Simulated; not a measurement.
Input (RI-MP2/def2-QZVPPD):
A basis named .json is the Basis Set Exchange file of that set.

Input:
```yaml
crystal:
  periodic: [false, false, false]
  atoms:
    - {symbol: Co, position_ang: [0.00000000, 0.00000000, 0.00000000]}
    - {symbol: F, position_ang: [0.00000000, 0.00000000, 1.67326550]}
    - {symbol: F, position_ang: [-0.00000000, -0.00000000, -1.67326550]}
basis:
  gaussian:
    orbitals: def2-QZVPPD.json
    fitting: {mean_field: def2-universal-jkfit, correlation: def2-QZVPPD-RIFIT.json}
total_charge: 2
magnetization: {spin_polarized: true, initial_magnetization: 5}
correlation: {method: mp2, electrons: outside_noble_gas}
```

End of the output:

```
integrals: 0.24 GiB planned
418 factors; integrals over basis functions are off by at most 1.4e0 eV
623 factors; integrals over basis functions are off by at most 7.1e-1 eV
mean field: 0.74 GiB planned
mean field evaluation 1: about -42966.4284 eV, gradient 4.7e1 eV
mean field evaluation 2: about -42969.4056 eV, gradient 3.4e1 eV
mean field evaluation 4: about -42972.5878 eV, gradient 4.7e0 eV
mean field evaluation 8: about -42972.8999 eV, gradient 6.3e-1 eV
mean field evaluation 16: about -42973.7040 eV, gradient 3.5e0 eV
mean field evaluation 32: about -42977.8754 eV, gradient 2.2e0 eV
mean field evaluation 64: about -42977.3453 eV, gradient 8.3e-2 eV
mean field evaluation 96: about -42977.3454 eV, gradient 2.0e-4 eV
mean field evaluation 128: about -42977.9978 eV, gradient 5.2e-1 eV
mean field evaluation 160: about -42977.8421 eV, gradient 1.8e-2 eV
mean field evaluation 192: about -42977.8213 eV, gradient 9.7e0 eV
mean field evaluation 224: about -42978.1111 eV, gradient 3.6e-1 eV
mean field evaluation 256: about -42974.1365 eV, gradient 8.3e0 eV
mean field evaluation 288: about -42972.3366 eV, gradient 5.9e0 eV
mean field evaluation 320: about -42973.4728 eV, gradient 3.8e0 eV
mean field -42978.11148494 eV, -1579.4164654613 hartree, gradient 1.6e-6 eV, S^2 8.768302; 31 other end points of the search recorded, 0 dependent functions left out
11 core orbitals not correlated
reference -42978.11148494 eV, -1579.4164654613 hartree; 13, 8 occupied and 208, 213 virtual orbitals, 623 factors
second order -18.31975406 eV of doubles, -0.00000000 eV of singles
Total energy: -42996.43123900 eV, -1580.0897040055 hartree
```

This state (charge 2, sextet) is run at the relaxed geometry of the species with charge 1 and multiplicity 5.
